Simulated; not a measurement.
Ba3+, configuration [Kr] 4d10 5s1 5p5 5d1 (not the ground configuration).

Calculated with a radial shooting solver on a logarithmic mesh with Libxc functionals: scalar-relativistic Kohn-Sham, BP86, spin-polarised, spherical densities, finite nucleus; open shells are filled with parallel spins first (spin-orbit coupling, left out, can overturn this in heavy ions); Fermi nuclear charge, rms radius 4.8378 fm.

Energy parts (hartree):
| part | energy |
|---|---|
| total | -8133.3718 |
| kinetic | 8585.4715 |
| electron-nucleus | -19621.9168 |
| Hartree | 3100.9834 |
| exchange-correlation | -197.9099 |

Orbitals (lengths in bohr, moments of r in powers of bohr; <r^-3> diverges for s and p1/2; r(max) is where P^2 peaks):
| orbital | occ. | eigenvalue (hartree) | r(max) | <r^2> | <1/r> | <r^-3> |
|---|---|---|---|---|---|---|
| 1s up | 1 | -1370.506 | 0.01642 | 0.0008884 | 60.70 | - |
| 1s down | 1 | -1370.500 | 0.01642 | 0.0008884 | 60.70 | - |
| 2s up | 1 | -217.5532 | 0.09287 | 0.01421 | 13.96 | - |
| 2s down | 1 | -217.5485 | 0.09287 | 0.01421 | 13.96 | - |
| 2p up | 3 | -195.2132 | 0.07462 | 0.01129 | 13.28 | 7028 |
| 2p down | 3 | -195.2080 | 0.07462 | 0.01129 | 13.28 | 7028 |
| 3s up | 1 | -46.79485 | 0.2663 | 0.09739 | 5.043 | - |
| 3s down | 1 | -46.78932 | 0.2663 | 0.09738 | 5.044 | - |
| 3p up | 3 | -39.63127 | 0.2606 | 0.09744 | 4.784 | 1382 |
| 3p down | 3 | -39.62531 | 0.2606 | 0.09743 | 4.784 | 1382 |
| 3d up | 5 | -29.22091 | 0.2151 | 0.08388 | 4.535 | 189.9 |
| 3d down | 5 | -29.21476 | 0.2151 | 0.08386 | 4.535 | 189.9 |
| 4s up | 1 | -10.05778 | 0.6246 | 0.5117 | 2.085 | - |
| 4s down | 1 | -10.04494 | 0.6248 | 0.5113 | 2.085 | - |
| 4p up | 3 | -7.74502 | 0.6532 | 0.5810 | 1.921 | 289.5 |
| 4p down | 3 | -7.73158 | 0.6534 | 0.5799 | 1.922 | 289.6 |
| 4d up | 5 | -4.38522 | 0.6945 | 0.7397 | 1.658 | 32.05 |
| 4d down | 5 | -4.36711 | 0.6945 | 0.7339 | 1.662 | 32.20 |
| 5s up | 1 | -2.25573 | 1.451 | 2.816 | 0.8314 | - |
| 5s down | 0 | -2.17381 | 1.443 | 2.811 | 0.8353 | - |
| 5p up | 3 | -1.66721 | 1.624 | 3.640 | 0.7236 | 45.26 |
| 5p down | 2 | -1.58357 | 1.621 | 3.679 | 0.7222 | 45.23 |
| 4f up | 0 | -0.96378 | 0.8055 | 1.970 | 1.066 | 3.006 |
| 4f down | 0 | -0.91856 | 0.7959 | 1.884 | 1.089 | 3.147 |
| 5d up | 1 | -0.90604 | 2.091 | 6.437 | 0.5385 | 3.587 |
| 5d down | 0 | -0.83670 | 2.122 | 6.835 | 0.5227 | 3.316 |
| 6s up | 0 | -0.76387 | 3.218 | 12.97 | 0.3813 | - |
| 6s down | 0 | -0.72920 | 3.280 | 13.70 | 0.3695 | - |

The highest occupied level is 5d up at -24.655 eV. The configuration is held as typed, so some empty levels lie below it. Summed over all electrons, <r^2> = 41.12 bohr^2, which gives a Langevin (diamagnetic) susceptibility term of -32.6 x 10^-6 cm^3/mol. The electron density at the nucleus is 3.344e+05 e/bohr^3 (large components only). The density falls to 0.001 e/bohr^3 at r = 3.77 bohr. Spin moment in Bohr magnetons: 3. The spin density at the nucleus is 142.7 e/bohr^3 (1s 0.2, 2s 0.1, 3s 0.1, 4s 0.4, 5s 141.9).

Run time: the run behind this took 0.31 s of wall time on one thread (processor not recorded).
